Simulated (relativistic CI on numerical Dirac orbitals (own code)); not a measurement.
Calculated at this level of theory: Dirac-Coulomb-Breit CI, KLI orbitals optimised for each configuration, a model potential for QED, unscaled Slater integrals (own radial code, finite nucleus).

The strongest absorption lines from the ground level of an ion, among the configurations computed and to levels below about 381 eV (vacuum wavelength in nm, gf): 4.1599 (3.5), 4.2006 (8.8), 4.2444 (3.3), 4.3018 (3), 4.5465 (1.4), 5.1445 (1.1), 5.1544 (1.4), 5.2424 (1.4).

**Question.** Which ion is it?
A. Mc⁴²⁺
B. Mc⁴⁴⁺
C. Mc⁴⁶⁺
D. Rg⁴⁰⁺

**Answer.** B. Mc⁴⁴⁺ has 71 electrons and the ground level 5s2 5p6 5d3 2D_3/2; the strongest line goes to 5s2 5p6 5d2 5f 4G°_5/2. The pattern of lines fixes the number of electrons, and along that sequence the line energies rise steadily with the charge (about as its square where n changes within one kind of shell, about linearly where n is kept but much faster in heavy ions where fine structure, which grows about as Z⁴, sets the gap, and irregularly where shells cross), which fixes Z. Configurations outside the model, such as inner-shell arrays, can give stronger lines. At this charge energies of transitions that change n are usually good to better than 1 %, and those within a shell (Δn = 0) to a few per cent.

LS names give the leading component of a level, which can be under half, so a name can repeat, a term be missing and a line seem to break the LS rules.

The calculation behind this took 4.9 s on one thread of Arm Neoverse N1. The host was shared with other jobs.
